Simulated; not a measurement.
Reactions of CH$_{4}$BFO$_{2}$ (`OB(O)CF`).

Isolated molecules relaxed with PBE0-D4/def2-TZVP; ΔE leaves out vibrations. CCSD(T)/CBS adds triple-zeta CCSD(T) − MP2 to the extrapolated MP2 energy (def2 sets, frozen cores). This one scheme is used for every species. DFT in def2-TZVPP. def2 core potentials past Kr. For I outer-core shells are correlated without core-valence functions, which leaves a few kJ/mol of doubt a bond. One conformer a species, not always the lowest.

```csv
reaction,CCSD(T)/CBS(def2) (kcal/mol)
`OB(O)CF` + `O[SiH2][SiH3]` → `OBCF` + `O[SiH](O)[SiH3]`,2.1
`OB(O)CF` + `O[SiH](F)CCl` → `OB(F)CF` + `O[SiH](O)CCl`,1.8
`OB(O)CF` + `[AlH2][I]` → `F[CH2][AlH][I]` + `OBO`,0.5
`OB(O)CF` + `CO[Si@H](Cl)[Si@H](O)Cl` → `OB(Cl)CF` + `CO[Si@@H](O)[Si@@H](O)Cl`,?
```

Q: Fill in the missing values. (Best estimate.)

A: Computed: `OB(O)CF` + `CO[Si@H](Cl)[Si@H](O)Cl` → `OB(Cl)CF` + `CO[Si@@H](O)[Si@@H](O)Cl`: +11.3 kcal/mol.

Largest T1 diagnostic: 0.013, for `OBO`.

Wall times of runs on species here: PBE0-D4/def2-TZVP vibrational analysis (9 runs), 4.3 s to 2.3 min each. They ran on 2 to 4 threads of various AMD EPYC and Arm Neoverse processors (where recorded), plus one NVIDIA H100 GPU for one of the runs. Some shared hosts and GPUs; development build.
